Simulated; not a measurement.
Problem. Ionisation of neutral protactinium, [Rn] 5f2 6d1 7s2, to [Rn] 5f2 7s2 as the strength of local exchange is varied. Calculated with a radial shooting solver on a logarithmic mesh with Libxc functionals: scalar-relativistic Kohn-Sham, Slater X-alpha exchange (alpha = 2/3 is LDA exchange), no correlation, spin-polarised, spherical densities, finite nucleus; open shells are filled with parallel spins first (spin-orbit coupling, left out, can overturn this in heavy ions); Fermi nuclear charge, rms radius 5.6995 fm.

| alpha | E(Pa) (hartree) | exchange (hartree) | IE (eV) | -e of the level emptied (eV) | <r> of it (bohr) |
|---|---|---|---|---|---|
| 0.596 | -27120.5180 | -392.0516 | 4.355 | 1.584 (6d) | 3.465 |
| 0.619 | -27135.7692 | -407.4154 | 4.522 | 1.718 (6d) | 3.421 |
| 0.667 | -27167.6259 | -439.5341 | 4.883 | 2.015 (6d) | 3.334 |
| 0.896 | -27320.1333 | -593.7926 | 6.797 | 3.671 (6d) | 3.002 |
| ? | -27276.7573 | -549.8352 | 6.223 | 3.164 (6d) | 3.085 |

Which alpha was used in the last row?

Solution. alpha = 0.831. NIST Atomic Spectra Database: 5.9 +/- 0.12 eV (semi-empirical). The Delta-SCF value meets it near alpha = 0.79. Open shells are spherical and high-spin; term and fine-structure splittings are not resolved. Spin-orbit splitting is averaged out at the scalar-relativistic level.

Run times: 10 timed runs behind this took 0.45 to 0.51 s of wall time each (median 0.48 s), on one thread (processor not recorded).
